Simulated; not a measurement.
`[CH3][GeH]([CH3])[Cl]`. Charge 0, multiplicity 1.

```json
{"atom": "C1", "x (Å)": "1.003", "y (Å)": "1.117", "z (Å)": "-0.726"}
{"atom": "Ge2", "x (Å)": "0.226", "y (Å)": "-0.602", "z (Å)": "-0.261"}
{"atom": "C3", "x (Å)": "-1.366", "y (Å)": "-0.452", "z (Å)": "0.842"}
{"atom": "Cl4", "x (Å)": "1.709", "y (Å)": "-1.658", "z (Å)": "0.924"}
{"atom": "H5", "x (Å)": "1.223", "y (Å)": "1.680", "z (Å)": "0.182"}
{"atom": "H6", "x (Å)": "0.305", "y (Å)": "1.690", "z (Å)": "-1.338"}
{"atom": "H7", "x (Å)": "1.928", "y (Å)": "0.972", "z (Å)": "-1.284"}
{"atom": "H8", "x (Å)": "-0.012", "y (Å)": "-1.483", "z (Å)": "-1.501"}
{"atom": "H9", "x (Å)": "-1.139", "y (Å)": "0.119", "z (Å)": "1.743"}
{"atom": "H10", "x (Å)": "-2.158", "y (Å)": "0.059", "z (Å)": "0.289"}
{"atom": "H11", "x (Å)": "-1.718", "y (Å)": "-1.442", "z (Å)": "1.130"}
```

Question: What are the harmonic wavenumbers in cm⁻¹ at PBE0-D4/def2-TZVP (finite differences of forces, unscaled)? (Best estimate.)

Answer: The calculation gave: 123, 132, 159, 166, 185, 407, 599, 613, 632, 676, 762, 846, 855, 860, 1262, 1268, 1445, 1449, 1451, 1460, 2143, 3063, 3063, 3152, 3153, 3165, 3166.

Question: Is this a minimum?

Answer: Yes, all 27 modes are real.

Question: Give the ideal-gas thermochemistry at 298.15 K and 1 bar (rigid rotor, harmonic oscillator; point group Cs, symmetry number 1).

Answer: Zero-point energy 216.8 kJ/mol; H(298) − E = 238.3 kJ/mol; entropy 352.8 J/(mol·K), of which translation 170.4, rotation 112.5, vibration 69.9; G(298) − E = 133.1 kJ/mol.

Wall-clock times of runs on this molecule (11 atoms): PBE0-D4/def2-TZVP relaxation, 15 s; PBE0-D4/def2-TZVP vibrational analysis, 2.3 min. They ran on 4 threads of Arm Neoverse V2. The hosts were shared with other jobs. The program was a development build.
